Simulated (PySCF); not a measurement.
Compound: Os(C5H4Me)(CO)2(SiCl3), C₈H₇Cl₃O₂OsSi (singlet state).
SMILES: `C[c-]12->[Os+]345(<-[C-]#[O+])(<-[C-]#[O+])(<-[cH]([cH]->3[cH]->41)[cH]->52)[Si](Cl)(Cl)Cl`

The closed-shell ground state was solved at several levels (PySCF, density fitting, gas phase). Geometry: PBE0-D3(BJ)/def2-SVP; no solvent, vibrations or thermal averaging. Atoms past krypton carry effective core potentials; spin–orbit coupling is left out.

```csv
level,basis functions,total energy (Eh),HOMO (eV),LUMO (eV),gap (eV),dipole (D)
CAM-B3LYP/def2-SVPD,402,-2219.5235,-8.44,-0.19,8.25,7.25
PBE0/pcSseg-1 (def2-TZVP on Os),341,-2219.3998,-7.32,-1.22,6.10,7.58
```

Q: Estimate the row for wB97X-D/pcSseg-1 (def2-TZVP on Os), a basis of 341 functions; the other rows only guide the guess.

A: Total energy -2220.3569 Eh, HOMO -9.03 eV, LUMO 0.50 eV, gap 9.53 eV, dipole 7.69 D.

Q: Over all these levels, which gives the widest orbital gap and which the narrowest?

A: wB97X-D/pcSseg-1 (def2-TZVP on Os) (range-separated hybrid) has the widest, 9.53 eV, and PBE0/pcSseg-1 (def2-TZVP on Os) (global hybrid, 25 % exact exchange) the narrowest, 6.10 eV. The two share the basis. From the narrowest to the widest the HOMO moves by -1.71 eV and the LUMO by +1.72 eV.

Q: How far do the dipole and the HOMO energy spread over the levels?

A: The dipole runs from 7.25 to 7.69 D (mean 7.50 D) and the HOMO from -9.03 to -7.32 eV.

wB97X-D is run here without its empirical dispersion term; that term would change no orbital, density or response property at a fixed geometry.

Wall time of the runs with 22 atoms in the input: PBE0/pcSseg-1 Os:def2-TZVP NMR shielding, 3.1 min; wB97X-D/pcSseg-1 Os:def2-TZVP NMR shielding, 4.4 min; TDDFT CAM-B3LYP/def2-SVPD, 5.3 min. They ran on 2 threads of Intel Xeon Platinum 8259CL. Each time covers all that its run computed. The hosts were shared with other jobs.
